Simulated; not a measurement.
Coulomb parameter of the 6d shell of the hassium ion Hs2+ in the model configuration [Rn] 5f14 6d5 7s1, as a second difference U = [E(n + 1) + E(n - 1) - 2 E(n)] / (1)^2 with all orbitals relaxed. "Bare": the charge of the atom changes with n. "Screened": the 7s shell takes up the change at fixed total charge, which measures U(6d,6d) + U(7s,7s) - 2 U(6d,7s). Method: scalar-relativistic Kohn-Sham, LDA (Slater exchange, Perdew-Wang correlation), spin-unpolarised, spherical densities, finite nucleus; Fermi nuclear charge, rms radius 5.97 fm (estimated from 0.836 A^(1/3) + 0.57 fm); computed with a radial shooting solver on a logarithmic mesh with Libxc functionals.

case	configuration	E - E(n) (eV)
start	[Rn] 5f14 6d5 7s1	0.000
bare +1	[Rn] 5f14 6d6 7s1	-18.233
bare -1	[Rn] 5f14 6d4 7s1	28.781
screened +1	[Rn] 5f14 6d6	1.043
screened -1	[Rn] 5f14 6d4 7s2	-0.568

U(bare) = 10.547 eV, U(screened by 7s) = 0.475 eV, against the Slater integral F0(6d,6d) = 13.025 eV with frozen orbitals.

Cost: 5 timed runs behind this took 0.19 to 0.2 s of wall time each (median 0.19 s), on one thread (processor not recorded).
